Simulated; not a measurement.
Program: an electronic-structure code.

Input:

```yaml
crystal:
  periodic: [false, false, false]
  atoms:
    - { symbol: O, position_ang: [1.532233, 0.941722, -1.001586] }
    - { symbol: Si, position_ang: [0.882067, -0.079482, 0.029224] }
    - { symbol: F, position_ang: [1.897225, -0.958499, 0.875687] }
    - { symbol: Si, position_ang: [-1.461834, -0.24825, 0.294488] }
    - { symbol: H, position_ang: [2.458519, 1.143918, -1.218454] }
    - { symbol: H, position_ang: [-1.680006, 0.54613, 1.530617] }
    - { symbol: H, position_ang: [-1.966371, 0.364162, -0.957153] }
    - { symbol: H, position_ang: [-1.661833, -1.709693, 0.447177] }
total_charge: 1
basis:
  gaussian: { orbitals: def2-SVP }
hamiltonian:
  xc: r2scan
  dispersion: d4
neb:
  order_check: false
  images: 7
  f_tol: 0.03
  max_iterations: 8
  initial_path: idpp
  max_displacement: 0.5
  optimiser: lbfgs
  final_atoms:
    - { symbol: O, position: [1.76738811, -0.27738541, -1.02935116] }
    - { symbol: Si, position: [0.79554117, 0.38496941, 0.04043781] }
    - { symbol: F, position: [1.41954937, 1.54340296, 0.92830502] }
    - { symbol: Si, position: [-1.44811806, -0.32041277, 0.29653758] }
    - { symbol: H, position: [2.69851477, -0.10767048, -1.25364451] }
    - { symbol: H, position: [-1.45133866, -0.82870379, 1.6916057] }
    - { symbol: H, position: [-2.19586911, 0.94599967, 0.0956218] }
    - { symbol: H, position: [-1.58566758, -1.34019159, -0.76951224] }
```

Launched with:

```bash
$ dft run input.yaml --threads 2 --pin off --max-ram 3072MiB --backend cpu --events-out ev --progress --plain --runs-dir out
```

Q: What happens when this is run?

A: The input was rejected before any iteration.

```
Error: 8 input errors — fix all and re-run
  1. invalid value for `neb.final_atoms`: atom 0 takes position alone, and under basis.gaussian position_ang alone
  2. invalid value for `neb.final_atoms`: atom 1 takes position alone, and under basis.gaussian position_ang alone
  3. invalid value for `neb.final_atoms`: atom 2 takes position alone, and under basis.gaussian position_ang alone
  4. invalid value for `neb.final_atoms`: atom 3 takes position alone, and under basis.gaussian position_ang alone
  5. invalid value for `neb.final_atoms`: atom 4 takes position alone, and under basis.gaussian position_ang alone
  6. invalid value for `neb.final_atoms`: atom 5 takes position alone, and under basis.gaussian position_ang alone
  7. invalid value for `neb.final_atoms`: atom 6 takes position alone, and under basis.gaussian position_ang alone
  8. invalid value for `neb.final_atoms`: atom 7 takes position alone, and under basis.gaussian position_ang alone
```

Run time: the r2SCAN-D4/def2-SVP path search behind this (8 atoms in its input) lasted 0.02 s of wall time on 2 threads of Arm Neoverse V2. The host was shared with other jobs. The program was a development build.
